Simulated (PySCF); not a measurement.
**Finite-field polarisability of Se²⁺ (selenium, charge +2)**

[Ar] 3d10 4s2 4p2, high-spin 3P determinant. Calculation: PySCF 2.14, in ANO-RCC-VTZP; scalar relativity by spin-free X2C-1e. Frozen: [Ar] 3d10. Energy changes in a uniform field (μhartree):

```tsv
axis	F (au)	HF	MP2	CCSD	CCSD(T)
x	0.0046	-101.920	-100.000	-99.661	-99.602
x	0.0092	-407.691	-400.014	-398.658	-398.423
y	0.0046	-101.355	-99.846	-99.533	-99.493
y	0.0092	-405.470	-399.438	-398.179	-398.023
```

By symmetry the remaining axis equals y.

(1) Derive α along x at CCSD(T) from the two fields.

(2) And the mean polarisability at each level?

The basis has no added diffuse functions, which lowers α.

Results:

(1) With ΔE = −αF²/2 − γF⁴/24, α = −(16 ΔE(F) − ΔE(2F))/(6F²) = 9.414 bohr³.

(2) The components xx, yy, zz at CCSD(T) are 9.414, 9.404, 9.404, the third axis being equal by symmetry to one of the two computed. Means: HF 9.597, MP2 9.442, CCSD 9.411, CCSD(T) 9.407 bohr³.
